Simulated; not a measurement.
Results at the PBE0-D4/def2-TZVP geometry: LUMO energy (PBE0/def2-TZVPP) -1.76 eV; size of the dipole moment (ωB97M-V/def2-TZVPP) 3.59 D; HOMO–LUMO gap (PBE/def2-TZVPP) 5.28 eV.

Task: Which molecule gave them?
A. `[F][Ga]([F])[SiH3]`
B. `[SiH3][Ga]([SiH3])[SiH3]`
C. `C[N](C)[Ga]([NH2])[OH]`
D. `[Br][GaH][Br]`

Result: A. The others give `C[N](C)[Ga]([NH2])[OH]`: -0.05, 1.69, 3.88; `[SiH3][Ga]([SiH3])[SiH3]`: -2.63, 0.27, 2.91; `[Br][GaH][Br]`: -1.88, 1.49, 4.61.

Wall-clock times of runs on species here: PBE0-D4/def2-TZVP vibrational analysis (3 runs), 49 s to 3.5 min each. They ran on 2 to 4 threads of Arm Neoverse V2 (where recorded). Some shared hosts; development build.
